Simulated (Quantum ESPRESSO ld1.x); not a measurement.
The neptunium ion Np22+, 71 electrons, occupied as [Xe] 4f14 5d3.

Method: scalar-relativistic Kohn-Sham, relativistic LDA (MacDonald-Vosko exchange, VWN5 correlation), spin-unpolarised, spherical densities, point nucleus; computed with ld1.x of Quantum ESPRESSO 7.5.

Energy parts (hartree):
total: -28509.894
kinetic: 33616.214
electron-nucleus: -70981.695
Hartree: 9236.606
exchange-correlation: -381.019

Orbitals (lengths in bohr, moments of r in powers of bohr):
[
 {"orbital": "1s", "occ.": "2", "eigenvalue (hartree)": "-4367.02", "<1/r>": "124.8", "<r^4>": "1.875e-07"},
 {"orbital": "2s", "occ.": "2", "eigenvalue (hartree)": "-835.865", "<1/r>": "29.41", "<r^4>": "0.00002553"},
 {"orbital": "2p", "occ.": "6", "eigenvalue (hartree)": "-695.871", "<1/r>": "24.40", "<r^4>": "0.00002344"},
 {"orbital": "3s", "occ.": "2", "eigenvalue (hartree)": "-225.770", "<1/r>": "10.84", "<r^4>": "0.0008966"},
 {"orbital": "3p", "occ.": "6", "eigenvalue (hartree)": "-186.964", "<1/r>": "9.437", "<r^4>": "0.001075"},
 {"orbital": "3d", "occ.": "10", "eigenvalue (hartree)": "-153.957", "<1/r>": "8.756", "<r^4>": "0.0008260"},
 {"orbital": "4s", "occ.": "2", "eigenvalue (hartree)": "-71.3073", "<1/r>": "4.754", "<r^4>": "0.01778"},
 {"orbital": "4p", "occ.": "6", "eigenvalue (hartree)": "-58.5628", "<1/r>": "4.174", "<r^4>": "0.02459"},
 {"orbital": "4d", "occ.": "10", "eigenvalue (hartree)": "-45.9688", "<1/r>": "3.784", "<r^4>": "0.03014"},
 {"orbital": "4f", "occ.": "14", "eigenvalue (hartree)": "-32.6641", "<1/r>": "3.459", "<r^4>": "0.03208"},
 {"orbital": "5s", "occ.": "2", "eigenvalue (hartree)": "-28.9820", "<1/r>": "2.249", "<r^4>": "0.2652"},
 {"orbital": "5p", "occ.": "6", "eigenvalue (hartree)": "-24.6694", "<1/r>": "1.989", "<r^4>": "0.3894"},
 {"orbital": "5d", "occ.": "3", "eigenvalue (hartree)": "-20.0600", "<1/r>": "1.761", "<r^4>": "0.5844"}
]

The highest occupied level is 5d at -545.86 eV. The density falls to 0.001 e/bohr^3 at r = 1.68 bohr.

Timing: the calculation behind this took 1.8 s (wall time) on one thread (processor not recorded).
